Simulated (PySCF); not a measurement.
Bonds: Nb1-C2 2.119 Å, Nb1-C4 2.119 Å, Nb1-C6 2.119 Å, Nb1-C8 2.120 Å, Nb1-C10 2.120 Å, Nb1-C12 2.119 Å, C2-O3 1.156 Å, C4-O5 1.156 Å, C6-O7 1.156 Å, C8-O9 1.156 Å, C10-O11 1.156 Å, C12-O13 1.156 Å.

Total charge -1.

Geometry: PBE0-D3(BJ)/def2-SVP; GIAO absolute shieldings from PySCF, gas phase, scalar relativity only through the core potential, averaged over equivalent atoms.

At PBE0/pcSseg-1 (def2-TZVP on Nb) (244 basis functions, 2.3 min wall time on 1 thread of an AMD EPYC, shared host):
| atoms | σ (ppm) |
| --- | --- |
| C2/C4/C6/C8/C10/C12 | -41.5 |
| O3/O5/O7/O9/O11/O13 | -82.7 |

**Question.** Predict the values at B3LYP/pcSseg-1 (def2-TZVP on Nb) on the same geometry.

**Answer.** 
| atoms | σ at B3LYP/pcSseg-1 (def2-TZVP on Nb) | change |
| --- | --- | --- |
| C2/C4/C6/C8/C10/C12 | -46.4 | -4.9 |
| O3/O5/O7/O9/O11/O13 | -84.2 | -1.5 |

The largest change is at C2/C4/C6/C8/C10/C12 (carbon bonded to Nb, O). Cost: 244 basis functions, 92 s wall time on 1 thread of an AMD EPYC, shared host.

Nb is described by an effective core potential, so it has no shielding of its own here; spin–orbit effects on the atoms bonded to it, which can be large, are absent, and the values of these neighbours are rough.
